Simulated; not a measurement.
Geometry (Å), basis def2-TZVPD:
```xyz
4

Te    -0.00016    -0.22127     0.12767
F     -1.91166    -0.25386    -0.29829
F      0.00103     1.40322    -0.80966
F      1.91156     0.12909     0.37028
```

Output of a run of the program:

```
WARN dft: RAYON_NUM_THREADS=1 ignored (pool sized by the plan → 1); use --threads N
Functional definition: B3LYP
integrals: 0.09 GiB planned
1068 factors; their error is unknown
mean field: 0.80 GiB planned
mean field evaluation 1: about -15417.2032 eV, gradient 1.2e2 eV
mean field evaluation 2: about -15257.7122 eV, gradient 3.1e2 eV
mean field evaluation 4: about -15438.1731 eV, gradient 2.8e1 eV
mean field evaluation 8: about -15439.4592 eV, gradient 7.3e-2 eV
mean field evaluation 16: about -15439.6014 eV, gradient 5.2e-5 eV
mean field -15439.60144944 eV, -567.3948879291 hartree, gradient 5.1e-5 eV, S^2 0.000000; 0 other end points of the search recorded, 0 dependent functions left out
reference -15439.60171697 eV, -567.3948977608 hartree; 25, 25 occupied and 154, 154 virtual orbitals, 1068 factors
Total energy: -15439.60171697 eV, -567.3948977608 hartree
```

**Question.** Write an input that produces this run.

**Answer.** This is not unique; one that fits is 
Input:
```yaml
crystal:
  periodic: [false, false, false]
  atoms:
    - {symbol: Te, position_ang: [-0.00016315, -0.22127057, 0.12767449]}
    - {symbol: F, position_ang: [-1.91165551, -0.25385779, -0.29829245]}
    - {symbol: F, position_ang: [0.00103462, 1.40321533, -0.80966397]}
    - {symbol: F, position_ang: [1.91156352, 0.12909464, 0.37028156]}
basis:
  gaussian:
    orbitals: def2-TZVPD
hamiltonian:
  xc: {name: B3LYP}
total_charge: 1
```
